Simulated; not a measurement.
Species: Ge+. Configuration: [Ar] 3d9.5 4s2 4p1.5 (fractional occupations, a model configuration). Calculated with a radial shooting solver on a logarithmic mesh with Libxc functionals: scalar-relativistic Kohn-Sham, exchange-only PBE, spin-polarised, spherical densities, finite nucleus; open shells are filled with parallel spins first; Fermi nuclear charge, rms radius 4.0742 fm.

Normalised radial functions P(r) = r R(r), r in bohr:

| r | 3p up | 4s up | 4p down |
|---|---|---|---|
| 0.002436 | 0.0025 | 0.0326 | 0.0006 |
| 0.003276 | 0.0044 | 0.0423 | 0.0011 |
| 0.004404 | 0.0076 | 0.0543 | 0.0019 |
| 0.005921 | 0.0131 | 0.0688 | 0.0032 |
| 0.007961 | 0.0224 | 0.0854 | 0.0056 |
| 0.0107 | 0.0381 | 0.1033 | 0.0095 |
| 0.01439 | 0.0640 | 0.1203 | 0.0159 |
| 0.01935 | 0.1056 | 0.1322 | 0.0262 |
| 0.0258 | 0.1677 | 0.1330 | 0.0416 |
| 0.03469 | 0.2604 | 0.1144 | 0.0645 |
| 0.04664 | 0.3851 | 0.0676 | 0.0953 |
| 0.06271 | 0.5318 | -0.0112 | 0.1314 |
| 0.08431 | 0.6662 | -0.1122 | 0.1638 |
| 0.1134 | 0.7191 | -0.2023 | 0.1749 |
| 0.1524 | 0.5946 | -0.2262 | 0.1405 |
| 0.2049 | 0.2186 | -0.1310 | 0.0423 |
| 0.2755 | -0.3753 | 0.0801 | -0.1075 |
| 0.3674 | -0.9738 | 0.2981 | -0.2451 |
| 0.494 | -1.3265 | 0.3675 | -0.2877 |
| 0.6642 | -1.2486 | 0.1713 | -0.1664 |
| 0.893 | -0.8553 | -0.2240 | 0.0970 |
| 1.201 | -0.4222 | -0.6117 | 0.4017 |
| 1.614 | -0.1429 | -0.7917 | 0.6215 |
| 2.17 | -0.0303 | -0.6971 | 0.6697 |
| 2.918 | -0.0035 | -0.4301 | 0.5498 |
| 3.923 | -0.0002 | -0.1798 | 0.3446 |
| 5.232 | 0.0000 | -0.0493 | 0.1569 |
| 7.034 | 0.0000 | -0.0071 | 0.0450 |
| 9.457 | 0.0000 | -0.0005 | 0.0074 |
| 12.71 | 0.0000 | 0.0000 | 0.0006 |
| 17.09 | 0.0000 | 0.0000 | 0.0000 |

3p up: eigenvalue -129.06 eV, 1 radial node at r = 0.231 bohr, <r> = 0.644 bohr, 90 % of the charge inside 0.989 bohr. 4s up: eigenvalue -21.135 eV, 3 radial nodes at r = 0.0605, 0.249, 0.763 bohr, <r> = 1.98 bohr, 90 % of the charge inside 2.96 bohr. 4p down (empty): eigenvalue -10.374 eV, 2 radial nodes at r = 0.224, 0.810 bohr, <r> = 2.53 bohr, 90 % of the charge inside 3.91 bohr.

Time and hardware: the calculation behind this needed 0.17 s on one thread (processor not recorded).
